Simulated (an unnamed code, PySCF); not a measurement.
C$_{2}$H$_{8}$AlClS (SMILES S.[CH3][Al]([CH3])[Cl]), singlet, at a GFN2-xTB geometry (such geometries of metal compounds can be far from the true shape), with bond 5-3 at 1.8 times its length. Base run: CASSCF(6,4)/STO-3G (PySCF).

PySCF was given this input:
```python
from pyscf import gto, scf, mcscf
import numpy

mol = gto.Mole()
mol.atom = '''
    Al    0.463160    0.451568    0.180985
    Cl    1.355285   -0.578084   -1.348758
    C     0.852518   -0.221348    2.031620
    H     0.853327   -1.312982    2.139732
    H    -0.331644    0.492434    3.433973
    H     1.862388    0.094183    2.314188
    C    -0.301103    2.257244   -0.178126
    H    -0.928440    2.631977    0.635097
    H    -0.913599    2.281719   -1.086867
    H     0.480677    3.008718   -0.327826
    S    -1.912950   -0.787072    0.083230
    H    -1.273745   -1.940599    0.245491
    H    -2.037471   -0.603387    1.392920
'''
mol.basis = 'sto-3g'
mol.charge = 0
mol.spin = 0
mol.verbose = 3
mol.build()

mf = scf.RHF(mol)
mf.kernel()
mc = mcscf.CASSCF(mf, 4, 6)
mc.fix_spin_(ss=0.0)
mc.kernel()
occ = numpy.linalg.eigvalsh(mc.fcisolver.make_rdm1(mc.ci, mc.ncas, mc.nelecas))[::-1]
ss = mc.fcisolver.spin_square(mc.ci, mc.ncas, mc.nelecas)[0]
print('natural occupations', occ.round(4), ' <S^2>', round(ss, 4))
```

Programs used: unnamed code, PySCF; a row that names a program was run with it.

Variants of this job, named by their change:

```
change                                                ΔE vs base (kcal/mol)            natural occupations  <S^2> of the state        outcome
----------------------------------------------------  ---------------------  -----------------------------  ------------------  -------------
base                                                                  0.000            2.00 2.00 1.72 0.28                0.00      converged
conv_tol = 1e-5                                                       0.015            2.00 2.00 1.72 0.28                0.00      converged
active space = 6 electrons, 6 orbitals                               -18.65  1.98 1.97 1.73 0.27 0.03 0.02                0.00      converged
code = unnamed; correction = SC-NEVPT2, all electrons                      ?                              -                   -      converged
active space = 8 electrons, 8 orbitals                                    ?                              ?                0.00      converged
start = MP2 natural orbitals                                          0.000            2.00 2.00 1.72 0.28                0.00      converged
orbitals = fixed (CASCI); correction = SC-NEVPT2                     -100.9            2.00 2.00 1.77 0.23                0.00      converged
solver = newton                                                           -                              -                   -  not converged
active space = 8 electrons, 9 orbitals                                    ?                              ?                0.00      converged
state_average = 2 states                                               2.02                              -                   -      converged
active space = 2 electrons, 3 orbitals                                0.252                 1.72 0.28 0.00                0.00      converged
```

### Question
What belongs in the gaps?

### Answer

- code = unnamed; correction = SC-NEVPT2, all electrons, ΔE vs base (kcal/mol): -99.8
- active space = 8 electrons, 8 orbitals, ΔE vs base (kcal/mol): -23.35
- active space = 8 electrons, 8 orbitals, natural occupations: 1.99 1.98 1.97 1.73 0.27 0.03 0.02 0.01
- active space = 8 electrons, 9 orbitals, ΔE vs base (kcal/mol): -33.60
- active space = 8 electrons, 9 orbitals, natural occupations: 1.98 1.98 1.97 1.73 0.27 0.03 0.02 0.02 0.00

Active orbitals are taken around the Fermi level unless the row says otherwise; CASSCF can end in different local minima, and two programs can end on different orbitals. State-averaged rows give the lowest state.
